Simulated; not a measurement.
Reactions of C2H6O2Si, SMILES `C=C[SiH](O)O`.

Calculated with an electronic-structure code (gas phase, PBE0-D4/def2-TZVP geometries, no zero-point term in ΔE). CCSD(T)/CBS adds triple-zeta CCSD(T) − MP2 to the extrapolated MP2 energy (def2 sets, frozen cores). This one scheme is used for every species. DFT in def2-TZVPP. No spin–orbit coupling; open shells (•) take unrestricted orbitals. One conformer a species, not always the lowest.

```tsv
reaction	PBE0-D4 (kJ/mol)	r2SCAN-D4 (kJ/mol)
`C=C[SiH](O)O` → `O=COC[SiH3]`	259	265
`C=C[SiH](O)O` → `C1OC[SiH2]O1`	187	199
`C=C[SiH](O)O` + `BNC` → `BNCC=C` + `O[SiH2]O`	34	37
`C=C[SiH](O)O` + `BN` → `BNC=C` + `O[SiH2]O`	41	41
`C=C[SiH](O)O` → `CC(=O)O[SiH3]`	95	96
`C=C[SiH](O)O` + `C[SiH](O)O` → `C=C[Si@@H](O)O[Si@@H](C)O` + H₂O	-20	-18
`C=C[SiH](O)O` + `N[SiH](O)Cl` → `O[SiH](O)N[SiH](O)Cl` + `C=C`	-75	-78
`C=C[SiH](O)O` + `O[SiH2]S` → `C=C[SiH](O)S[SiH2]O` + H₂O	24	33
`C=C[SiH](O)O` → `[OH]`• + `C=C[SiH]O`•	543	540
`C=C[SiH](O)O` + `[OH][AlH][CH2]F` → `C=C[Si](O)(O)F` + `[CH3][AlH][OH]`	-276	-285
```

(1) Give the CCSD(T)/CBS values in the same order. (Estimate.)

Largest T1 diagnostic: 0.027, for `C=C[SiH]O`•, so its coupled-cluster energy is less sure.

## Answers

(1) The calculation gave: 293, 216, 34, 47, 121, -23, -79, 30, 576, -287 kJ/mol.

Wall-clock times of runs on species here (2 to 18 atoms): PBE0-D4/def2-TZVPP single point (22 runs), 0.2 to 7 s each on 2 to 4 threads, plus one NVIDIA H100 GPU for 3 of the runs; PBE0-D4/def2-TZVP vibrational analysis (18 runs), 0.8 s to 3 min each on 2 to 4 threads. They ran on various AMD EPYC and Arm Neoverse processors (where recorded). Some hosts and some GPUs were shared with other jobs. The program was a development build.
